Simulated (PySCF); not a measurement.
Run record: geometry optimisation, `CC[O][AlH][AsH2]`.

Computed with PBE0-D3(BJ)/def2-SVP geometry optimisation, gas phase (PySCF 2.14.0). Start geometry: GFN2-xTB. A driver script takes a list of jobs; this job's settings line and coordinates (Å) are shown.

Input:
```
{"job": {"xc": "PBE0", "basis": "def2-SVP", "d3": "d3bj", "grid": 1, "maxiter": 30, "shake": 0.01, "kind": "geom"}, "charge": 0, "multiplicity": 1}
C     -1.877360     0.892430    -0.424160
C     -1.409330     0.048610     0.721600
O     -0.155040    -0.472390     0.444150
Al     1.338120    -1.130350    -0.011330
As     3.409550    -0.181990     0.625590
H     -1.215650     1.751600    -0.592830
H     -2.876340     1.308820    -0.203400
H     -1.930660     0.330010    -1.343730
H     -1.349350     0.655980     1.661160
H     -2.103240    -0.778530     0.901840
H      1.162610    -2.377290    -0.921980
H      4.010490    -0.975400    -0.493280
H      3.002020     0.911610    -0.373950
```

Task: What does the run print?

Result: 
```
step   0  E = -2633.57228801  max force = 0.024082
step   1  E = -2633.57601131  max force = 0.005694
step   2  E = -2633.57659153  max force = 0.002461
step   3  E = -2633.57684872  max force = 0.001054
step   4  E = -2633.57690815  max force = 0.001292
step   5  E = -2633.57705763  max force = 0.001487
step   6  E = -2633.57717763  max force = 0.001460
step   7  E = -2633.57743380  max force = 0.001352
step   8  E = -2633.57765238  max force = 0.001345
step   9  E = -2633.57693590  max force = 0.006572
step  10  E = -2633.57784855  max force = 0.003024
step  11  E = -2633.57799437  max force = 0.001511
step  12  E = -2633.57816282  max force = 0.001388
step  13  E = -2633.57830191  max force = 0.001049
step  14  E = -2633.57833542  max force = 0.000710
step  15  E = -2633.57840330  max force = 0.000906
step  16  E = -2633.57842630  max force = 0.000686
step  17  E = -2633.57845888  max force = 0.000687
step  18  E = -2633.57848815  max force = 0.000725
step  19  E = -2633.57851462  max force = 0.000781
step  20  E = -2633.57852817  max force = 0.000589
step  21  E = -2633.57854152  max force = 0.000291
optimisation converged
```

Energies in Eh; «max force» is the largest Cartesian gradient component in Eh/bohr.

Task: Give the first gradient maximum in eV/Å.

Result: With 1 Eh/bohr = 51.422 eV/Å, 1.238 eV/Å.

Task: How much energy does the optimisation release, in kcal/mol?

Result: E(step 0) − E(last step) = 0.006254 Eh, which is 3.9 kcal/mol.

In short: final energy -2633.57854 Eh after 21 steps; dipole 1.40 D.

Task: Give the final coordinates.

Result: 0.341 Å rms from the input after alignment:
```
atom  x, y, z in Å
C1    -1.8251    1.0623   -0.3329
C2    -1.2894    0.1933    0.7873
O3     0.0854   -0.0174    0.6640
Al4    1.1310   -1.1710   -0.0203
As5    3.5005   -0.7625    0.2690
H6    -1.2739    2.0139   -0.3760
H7    -2.8924    1.2867   -0.1817
H8    -1.7177    0.5602   -1.3079
H9    -1.4827    0.6839    1.7585
H10   -1.8393   -0.7685    0.8061
H11    0.5166   -2.4648   -0.7126
H12    3.7739   -1.3017   -1.1337
H13    3.3266    0.6685   -0.2300
```

Task: How long does this job take on one thread of an Intel Xeon Platinum 8488C, shared host with 96 logical CPUs at a one-minute load of 21? And the peak memory of the process?

Result: About 2.3 min, with 0.56 GiB resident at the peak, the Python interpreter and its libraries included.
Labels such as C1 count atoms from 1, the log's own numbers from 0.
